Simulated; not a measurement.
Results of a calculation; reference values are marked as such.
Ra16+, 72 electrons, occupied as [Xe] 4f14 5d4 (the NIST ground configuration). Code: a radial shooting solver on a logarithmic mesh with Libxc functionals. Model: non-relativistic Kohn-Sham, PBE, spin-polarised, spherical densities, point nucleus; open shells are filled with parallel spins first (spin-orbit coupling, left out, can overturn this in heavy ions); relativity is left out, which matters for an element this heavy.

Unscreened Slater integrals over Kohn-Sham orbitals (hartree). They are taken over the spin-up orbitals. Empty in this configuration: 6s.

\begin{tabular}{lr}
integral & value \\ \hline
F0(5d,5d) & 1.0170 \\
F2(5d,5d) & 0.54661 \\
F4(5d,5d) & 0.37693 \\
F0(5d,5p) & 1.0556 \\
F2(5d,5p) & 0.56696 \\
G1(5d,5p) & 0.71803 \\
G3(5d,5p) & 0.45835 \\
F0(5d,5s) & 1.0719 \\
G2(5d,5s) & 0.55729 \\
F0(5d,4f) & 1.2754 \\
F2(5d,4f) & 0.36109 \\
F4(5d,4f) & 0.17886 \\
G1(5d,4f) & 0.10477 \\
G3(5d,4f) & 0.11056 \\
G5(5d,4f) & 0.092637 \\
F0(5d,6s) & 0.74179 \\
G2(5d,6s) & 0.095013 \\
F0(5p,5p) & 1.1004 \\
F2(5p,5p) & 0.59933 \\
F0(5p,5s) & 1.1196 \\
G1(5p,5s) & 0.78116 \\
F0(5p,4f) & 1.3581 \\
F2(5p,4f) & 0.41424 \\
G2(5p,4f) & 0.12312 \\
G4(5p,4f) & 0.11482 \\
F0(5p,6s) & 0.75440 \\
G1(5p,6s) & 0.071736 \\
F0(5s,5s) & 1.1401 \\
F0(5s,4f) & 1.3970 \\
G3(5s,4f) & 0.12860 \\
F0(5s,6s) & 0.75975 \\
G0(5s,6s) & 0.050371 \\
F0(4f,4f) & 2.4092 \\
F2(4f,4f) & 1.2414 \\
F4(4f,4f) & 0.80127 \\
F6(4f,4f) & 0.58333 \\
F0(4f,6s) & 0.83956 \\
G3(4f,6s) & 0.035548 \\
F0(6s,6s) & 0.63622 \\
\end{tabular}

Derived for the open shells (J is the average intra-shell exchange parameter used in DFT+U). 5d: Racah B = F2/49 - 5 F4/441 = 0.006882 hartree, C = 35 F4/441 = 0.02992 hartree, C/B = 4.35, F4/F2 = 0.690, J = (F2 + F4)/14 = 0.06597 hartree.

Cost: the run behind this took 0.22 s of wall time on one thread (processor not recorded).
